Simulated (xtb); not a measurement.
xtb input (GFN2-xTB):

```bash
xtb mol.xyz --gfn 2 --sp --chrg 0 --uhf 0
```
mol.xyz:
```
11

C     -0.84972708    -0.84703727     0.07635384
C     -1.00145512     0.61530386    -0.25263998
C      0.22649702     0.12658270     0.45818837
N      1.44803905     0.08197280    -0.30345838
H     -0.62496805    -1.51695526    -0.74192684
H     -1.46523650    -1.26651742     0.86044423
H     -1.72098136     1.19832851     0.30590941
H     -0.87624038     0.90478477    -1.28676381
H      0.29173597     0.37157266     1.51705422
H      1.92128146     0.97790048    -0.28980903
H      2.08624664    -0.61201908     0.06788706
```

Output:

```
-----------------------------------------------------------
     |                   =====================                   |
     |                           x T B                           |
     |                   =====================                   |
     |                         S. Grimme                         |
     |          Mulliken Center for Theoretical Chemistry        |
     |                    University of Bonn                     |
      -----------------------------------------------------------

   xtb is free software: you can redistribute it and/or modify it under
   the terms of the GNU Lesser General Public License as published by
   the Free Software Foundation, either version 3 of the License, or
   (at your option) any later version.

   xtb is distributed in the hope that it will be useful,
   but WITHOUT ANY WARRANTY; without even the implied warranty of
   MERCHANTABILITY or FITNESS FOR A PARTICULAR PURPOSE.  See the
   GNU Lesser General Public License for more details.

   Cite this work as:
   * C. Bannwarth, E. Caldeweyher, S. Ehlert, A. Hansen, P. Pracht,
     J. Seibert, S. Spicher, S. Grimme, WIREs Comput. Mol. Sci., 2020, 11,
     e01493. DOI: 10.1002/wcms.1493

   for GFN2-xTB:
   * C. Bannwarth, S. Ehlert and S. Grimme., J. Chem. Theory Comput., 2019,
     15, 1652-1671. DOI: 10.1021/acs.jctc.8b01176
   for GFN1-xTB:
   * S. Grimme, C. Bannwarth, P. Shushkov, J. Chem. Theory Comput., 2017,
     13, 1989-2009. DOI: 10.1021/acs.jctc.7b00118
   for GFN0-xTB:
   * P. Pracht, E. Caldeweyher, S. Ehlert, S. Grimme, ChemRxiv, 2019, preprint.
     DOI: 10.26434/chemrxiv.8326202.v1
   for GFN-FF:
   * S. Spicher and S. Grimme, Angew. Chem. Int. Ed., 2020, 59, 15665-15673.
     DOI: 10.1002/anie.202004239

   for ALPB and GBSA implicit solvation:
   * S. Ehlert, M. Stahn, S. Spicher, S. Grimme, J. Chem. Theory Comput.,
     2021, 17, 4250-4261. DOI: 10.1021/acs.jctc.1c00471

   for ddCOSMO and CPCM-X implicit solvation:
   * M. Stahn, S. Ehlert, S. Grimme, J. Phys. Chem. A,
     2023, XX, XXXX-XXXX. DOI: 10.1021/acs.jpca.3c04382

   for DFT-D4:
   * E. Caldeweyher, C. Bannwarth and S. Grimme, J. Chem. Phys., 2017,
     147, 034112. DOI: 10.1063/1.4993215
   * E. Caldeweyher, S. Ehlert, A. Hansen, H. Neugebauer, S. Spicher,
     C. Bannwarth and S. Grimme, J. Chem. Phys., 2019, 150, 154122.
     DOI: 10.1063/1.5090222
   * E. Caldeweyher, J.-M. Mewes, S. Ehlert and S. Grimme, Phys. Chem. Chem. Phys.
     2020, 22, 8499-8512. DOI: 10.1039/D0CP00502A

   for sTDA-xTB:
   * S. Grimme and C. Bannwarth, J. Chem. Phys., 2016, 145, 054103.
     DOI: 10.1063/1.4959605

   in the mass-spec context:
   * V. Asgeirsson, C. Bauer and S. Grimme, Chem. Sci., 2017, 8, 4879.
[...]
         :: total energy             -12.868817548921 Eh    ::
         :: gradient norm              0.009682337962 Eh/a0 ::
         :: HOMO-LUMO gap              8.680967487249 eV    ::
         ::.................................................::
         :: SCC energy               -13.054723225706 Eh    ::
         :: -> isotropic ES            0.011863334002 Eh    ::
         :: -> anisotropic ES          0.003669670327 Eh    ::
         :: -> anisotropic XC          0.010952775597 Eh    ::
         :: -> dispersion             -0.004605089726 Eh    ::
         :: repulsion energy           0.185905676785 Eh    ::
         :: add. restraining           0.000000000000 Eh    ::
         :: total charge              -0.000000000000 e     ::
         :::::::::::::::::::::::::::::::::::::::::::::::::::::

           -------------------------------------------------
          |                Property Printout                |
           -------------------------------------------------

    * Orbital Energies and Occupations

         #    Occupation            Energy/Eh            Energy/eV
      -------------------------------------------------------------
         1        2.0000           -0.6422983             -17.4778
         2        2.0000           -0.6067338             -16.5101
         3        2.0000           -0.5622010             -15.2983
         4        2.0000           -0.5540914             -15.0776
         5        2.0000           -0.5329699             -14.5028
         6        2.0000           -0.5099366             -13.8761
         7        2.0000           -0.4971122             -13.5271
         8        2.0000           -0.4676821             -12.7263
         9        2.0000           -0.4428092             -12.0495
        10        2.0000           -0.4234960             -11.5239
        11        2.0000           -0.4060490             -11.0492
        12        2.0000           -0.3681741             -10.0185 (HOMO)
        13                         -0.0491544              -1.3376 (LUMO)
        14                          0.0437963               1.1918
        15                          0.1249065               3.3989
Note: The following floating-point exceptions are signalling: IEEE_UNDERFLOW_FLAG IEEE_DENORMAL
normal termination of xtb
        16                          0.1249104               3.3990
        17                          0.1452661               3.9529
        18                          0.1735522               4.7226
        19                          0.2242121               6.1011
        20                          0.2714602               7.3868
        21                          0.2922496               7.9525
        22                          0.3485975               9.4858
        23                          0.3577583               9.7351
      -------------------------------------------------------------
                  HL-Gap            0.3190197 Eh            8.6810 eV
             Fermi-level           -0.2086642 Eh           -5.6780 eV

     #   Z          covCN         q      C6AA      α(0)
     1   6 C        3.805    -0.075    21.927     6.666
     2   6 C        3.805    -0.075    21.927     6.666
     3   6 C        3.786     0.057    19.638     6.312
     4   7 N        2.630    -0.336    28.656     7.950
     5   1 H        0.926     0.047     2.352     2.398
     6   1 H        0.925     0.031     2.566     2.505
     7   1 H        0.925     0.031     2.566     2.505
     8   1 H        0.926     0.047     2.352     2.398
     9   1 H        0.925    -0.002     3.100     2.754
    10   1 H        0.860     0.137     1.494     1.915
    11   1 H        0.860     0.137     1.494     1.915

 Mol. C6AA /au·bohr⁶  :        874.999222
 Mol. C8AA /au·bohr⁸  :      18382.777466
 Mol. α(0) /au        :         43.983525

Wiberg/Mayer (AO) data.
largest (>0.10) Wiberg bond orders for each atom

 ---------------------------------------------------------------------------
     #   Z sym  total        # sym  WBO       # sym  WBO       # sym  WBO
 ---------------------------------------------------------------------------
     1   6 C    3.943 --     6 H    0.982     5 H    0.980     2 C    0.980
                             3 C    0.972
     2   6 C    3.943 --     7 H    0.982     8 H    0.980     1 C    0.980
                             3 C    0.972
     3   6 C    3.937 --     4 N    1.027     1 C    0.972     2 C    0.972
                             9 H    0.963
     4   7 N    3.008 --     3 C    1.027    10 H    0.964    11 H    0.964
     5   1 H    0.998 --     1 C    0.980
     6   1 H    0.999 --     1 C    0.982
     7   1 H    0.999 --     2 C    0.982
     8   1 H    0.998 --     2 C    0.980
     9   1 H    1.000 --     3 C    0.963
    10   1 H    0.981 --     4 N    0.964
    11   1 H    0.981 --     4 N    0.964
 ---------------------------------------------------------------------------

Topologies differ in total number of bonds
Writing topology from bond orders to xtbtopo.mol

molecular dipole:
                 x           y           z       tot (Debye)
 q only:        0.077       0.028       0.090
   full:        0.222       0.122       0.442       1.294
molecular quadrupole (traceless):
                xx          xy          yy          xz          yz          zz
 q only:        0.918       0.198       0.154       0.541      -0.226      -1.072
  q+dip:        1.079       0.385      -0.280       1.064       0.003      -0.799
   full:        1.482       0.422      -0.045       1.172      -0.191      -1.436

           -------------------------------------------------
          | TOTAL ENERGY              -12.868817548921 Eh   |
          | GRADIENT NORM               0.009682337962 Eh/α |
          | HOMO-LUMO GAP               8.680967487249 eV   |
           -------------------------------------------------

------------------------------------------------------------------------
------------------------------------------------------------------------
 total:
 SCF:
```
